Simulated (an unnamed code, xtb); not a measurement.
Ranking isomers of CHBClGe+

3 gas-phase structures of CHBClGe+, found in a search over its isomers (lower ones may exist). Each was relaxed with GFN2-xTB:

A. `B=[C]=[Ge+][Cl]`, a singlet
B. a singlet given by its coordinates
C. a singlet given by its coordinates

C (Å):

| atom | x (Å) | y (Å) | z (Å) |
| --- | --- | --- | --- |
| C | 1.1853 | -0.7715 | -1.3834 |
| B | 1.0519 | -1.6104 | -2.5421 |
| Cl | 0.8570 | -2.5444 | -3.7933 |
| Ge | 0.0917 | -0.3792 | 0.0997 |
| H | 2.1178 | -0.2010 | -1.2822 |

Close contacts (Å): C1–B2 1.44, C1–Ge4 1.88, B2–Cl3 1.57, C1–H5 1.10.

B (Å):

| atom | x (Å) | y (Å) | z (Å) |
| --- | --- | --- | --- |
| C | 0.4015 | -0.1382 | -0.0913 |
| B | 0.6220 | 1.1431 | -0.5531 |
| Cl | -0.0618 | -1.1142 | 1.3233 |
| Ge | 0.4405 | -1.9902 | -0.7177 |
| H | 0.8434 | 2.1268 | -1.0950 |

Close contacts (Å): C1–B2 1.38, C1–Cl3 1.78, C1–Ge4 1.96, Cl3–Ge4 2.28, B2–H5 1.14.

Make a reasoned guess at their ranking by r2SCAN-D4/def2-SVP single-point energy.

Calculated order at r2SCAN-D4/def2-SVP: C (0.000), B (2.451), A (3.011) eV.

Energies above the lowest of each column, in eV; the last columns are at PBE0-D3(BJ)/pcseg-1 geometries and were run for some of them only (a dash: not run or not comparable):

```
structure  GFN2-xTB  HF/STO-3G  r2SCAN-D4/def2-SVP  PBE0-D3(BJ)/pcseg-1  CCSD(T)/def2-TZVP
        C     0.000      0.000               0.000                0.000              0.000
        B     0.919      1.917               2.451                2.183              2.141
        A     1.703      2.627               3.011                    –                  –
```

Every level run on C puts it lowest or level with the lowest. Some further structures that were screened fall inside this span and aren't listed. Frequencies (PBE0-D3(BJ)/pcseg-1) were run for B, C alone.

Programs: unnamed code, xtb 6.7.1.

Wall time of the runs with 5 atoms in the input: unnamed code (12 runs), 0.26 to 67 s each. They ran on one thread of Arm Neoverse V1. The hosts were shared, and the unnamed code was a development build.
